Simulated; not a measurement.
# Molecular dynamics of AsH6N

Input:

```yaml
crystal:
  periodic: [false, false, false]
  atoms:
    - { symbol: "N", position_ang: [0.110445, 0.645905, -1.635777] }
    - { symbol: H, position_ang: [-0.196227, 0.261158, -2.508487] }
    - { symbol: H, position_ang: [-0.737363, 0.633486, -1.063578] }
    - { symbol: H, position_ang: [0.363905, 1.63592, -1.869633] }
    - { symbol: As, position_ang: [0.349083, 0.179148, 1.525415] }
    - { symbol: H, position_ang: [-1.023562, 0.593544, 0.864538] }
    - { symbol: H, position_ang: [-0.092319, -1.180715, 1.76281] }
    - { symbol: H, position_ang: [-0.240076, 0.622259, 2.908197] }
basis:
  gaussian: { orbitals: def2-SVP }
hamiltonian:
  xc: pbe
  dispersion: d4
md:
  timestep: 1.0
  n_steps: 100
  ensemble: nvt_nose_hoover
  temperature: 300.0
  initial_velocities: maxwell_boltzmann
  seed: 921580
  nose_hoover: { tau: 20.0, chain_length: 3 }
scf:
  lower_state_search: "off"
```

Launched with:

```bash
$ dft run input.yaml --threads 1 --pin off --max-ram 2048MiB --backend cpu --events-out ev --progress --plain --runs-dir out
```

It goes on from the last frame of an earlier run, with new velocities.

Output, in part (step lines, the closing report, with atoms numbered from 0):

```
md step     0: t =     0.00 fs  T =   300.0 K  F+E_penalty+E_count = -62408.47386209 eV  E_kin = 0.232668 eV  conserved = -62408.24119409 eV  (16 SCF iters)
[... lines left out ...]
Total energy: -62408.52443125 eV, -2293.4709708313 hartree
Atom 0 at    -0.014638     0.753801    -2.185376 Å, force     0.200057    -2.260091     0.185186 eV/Å
Atom 1 at     0.457642     0.125484    -2.857924 Å, force     0.037242     0.075490     0.292452 eV/Å
Atom 2 at    -0.754543     1.144855    -2.726841 Å, force    -0.922065     1.004141    -0.556359 eV/Å
Atom 3 at     0.665010     1.435148    -1.923102 Å, force     0.676925     1.145304     0.174264 eV/Å
Atom 4 at     0.348192     0.162727     1.641500 Å, force     0.708516     0.241316     0.142189 eV/Å
Atom 5 at    -1.150297     0.316552     1.547913 Å, force    -0.512877    -0.165345    -0.046940 eV/Å
Atom 6 at     0.345120    -1.373015     1.920071 Å, force    -0.218875     0.398595     0.183338 eV/Å
Atom 7 at     0.315804     0.637817     3.142579 Å, force     0.031076    -0.439411    -0.374130 eV/Å
Dipole moment:     0.035480     0.114651    -0.302023 e Å
```

The steps, from the saved trajectory:

```tsv
time (fs)	T (K)	potential energy less start (eV)	conserved less start (meV/atom)
0.0	300	0.000	0.00
3.0	345	-0.038	-0.35
6.0	210	0.068	-0.03
9.0	127	0.135	0.06
12.0	299	0.004	-0.26
15.0	304	0.010	-0.21
18.0	300	0.024	-0.07
21.0	359	-0.010	-0.23
24.0	238	0.097	-0.07
27.0	253	0.100	0.20
30.0	388	0.016	-0.38
33.0	406	0.035	0.11
36.0	507	-0.002	0.12
39.0	374	0.133	0.18
42.0	388	0.151	0.51
45.0	541	0.065	0.09
48.0	404	0.202	0.87
51.0	635	0.041	0.49
54.0	623	0.055	0.29
57.0	398	0.221	0.96
60.0	520	0.096	0.36
63.0	460	0.094	-0.08
66.0	408	0.091	0.34
69.0	449	-0.016	-0.37
72.0	307	0.045	-0.11
75.0	319	-0.001	0.05
78.0	307	-0.029	-0.67
81.0	203	0.044	-0.01
84.0	326	-0.067	-0.44
87.0	239	-0.007	-0.30
90.0	218	0.007	0.00
93.0	319	-0.080	-0.67
96.0	199	0.016	0.00
99.0	286	-0.055	-0.41
```

All steps were run. The conserved energy stayed within 1.1 meV per atom of its start (net change -0.37 meV per atom), so the integration is sound. The mean temperature of the second half is 22 % above the set value. A run of 0.1 ps of so small a system gives no equilibrium averages.

The same pairs are bonded in the first frame and the last. Pairs count as bonded within 1.25 times the sum of covalent radii (0.12 Å more for H–H).

Last frame:

```xyz
8
Properties=species:S:1:pos:R:3
N -0.015 0.754 -2.185
H 0.458 0.126 -2.858
H -0.754 1.145 -2.727
H 0.665 1.435 -1.923
As 0.348 0.163 1.641
H -1.150 0.317 1.548
H 0.345 -1.373 1.920
H 0.316 0.638 3.143
```

Run time: 53 s on 1 thread of Intel(R) Xeon(R) 6975P-C (Granite Rapids) (shared host), peak memory 0.11 GiB.
